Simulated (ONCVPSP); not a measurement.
**Cm: one change to an ONCV potential, before and after**

ONCVPSP 4.0.1 input, shortened (lines: element, Z, core and valence counts, functional; n l f; lmax; l rc ep ncon nbas qcut; lloc lpopt rc5 dvloc0; l nproj debl; icmod fcfact rcfact), PBE, fully relativistic:

```
  Cm 96.00   13    5        4      upf
    1    0    2.00
    2    0    2.00
    2    1    6.00
    3    0    2.00
    3    1    6.00
    3    2   10.00
    4    0    2.00
    4    1    6.00
    4    2   10.00
    4    3   14.00
    5    0    2.00
    5    1    6.00
    5    2   10.00
    5    3    7.00
    6    0    2.00
    6    1    6.00
    6    2    1.00
    7    0    1.50
    3
    0    2.35    0.00    4    7    5.40
    1    1.80    0.00    4    8    4.40
    2    3.20    0.00    4    9    4.90
    3    1.25    0.00    4    8   15.60
    4    5    1.25    0.00
    0    2    3.10
    1    3    2.70
    2    3    1.60
    3    3    1.40
    2    0.25    1.00
```

Open shells are filled in proportion to 2j + 1.

Change: s: qcut 7.4; p: qcut 6; d: qcut 6.7; f: qcut 21.3.

Cutoffs: the cutoffs (Ha) at which the residual kinetic energy of the hardest occupied pseudo-wave falls to 1 and 0.1 mHa per electron; they do not see the model core or the augmentation charge, which bear on the density cutoff. Errors are all-electron minus pseudo energies relative to the spin-unpolarised reference configuration.

Question: What does the change do?

Answer: The potential gets harder (77 Ha and 90 Ha → 120 Ha and 142 Ha); the bound ghosts move from s to f, s; of the 4 tests that both files solve, the error grows in 1 and shrinks in 1 by more than 15 % and 0.3 meV (median size 0.7 → 0.1 meV).

| quantity | base | changed |
| --- | --- | --- |
| cutoff, loose | 77 Ha | 120 Ha |
| cutoff, tight | 90 Ha | 142 Ha |
| loose cutoff by channel | s 9.8 Ha, p 40 Ha, d 6.3 Ha, f 77 Ha | s 14 Ha, p 16 Ha, d 5.9 Ha, f 120 Ha |
| bound ghosts | s | s, f7/2, f5/2 |
| GHOST(+) flags under 300 eV | d5/2 at 147.4 eV, d3/2 at 154.1 eV, p3/2 at 175.0 eV, p1/2 at 289.9 eV | p3/2 at 140.9 eV, d5/2 at 154.4 eV, d3/2 at 170.4 eV, p1/2 at 260.6 eV |
| error for 5f7 6s2 6p6 6d1 7s2, meV [ΔE -2.91 eV] | -0.1 | 0.0 |
| error for 5f7 6s2 6p6 6d1 7s1, meV [ΔE 4.25 eV] | -0.1 | 0.0 |
| error for 5f7 6s2 6p6 6d1 7s0, meV [ΔE 17.08 eV] | -1.3 | -0.1 |
| error for 5f6 6s2 6p6 6d2 7s1, meV [ΔE 10.79 eV] | -78 | -117 |
| s: phases at 2.39 bohr within 0.05 rad from the reference energy up to (Ha; the scan ends near 5) | 4.3 | 4.8 |
| p3/2: phases at 1.82 bohr within 0.05 rad from the reference energy up to (Ha; the scan ends near 5) | to the end of the scan | to the end of the scan |
| p1/2: phases at 1.82 bohr within 0.05 rad from the reference energy up to (Ha; the scan ends near 5) | to the end of the scan | to the end of the scan |
| d5/2: phases at 3.26 bohr within 0.05 rad from the reference energy up to (Ha; the scan ends near 5) | 4.1 | to the end of the scan |
| d3/2: phases at 3.26 bohr within 0.05 rad from the reference energy up to (Ha; the scan ends near 5) | to the end of the scan | to the end of the scan |
| f7/2: phases at 1.27 bohr within 0.05 rad from the reference energy up to (Ha; the scan ends near 5) | to the end of the scan | to the end of the scan |
| f5/2: phases at 1.27 bohr within 0.05 rad from the reference energy up to (Ha; the scan ends near 5) | to the end of the scan | to the end of the scan |
| rms error of d²Exc/dni dnj with the model core, mHa | 3.03 | 3.12 |

 A true bound ghost makes a file unfit for plane-wave use even where its test errors are small: the radial tests pick states by their node count and pass the ghost by.

Time and hardware: two timed runs behind this needed 22 s of wall time each, on one thread (processor not recorded).
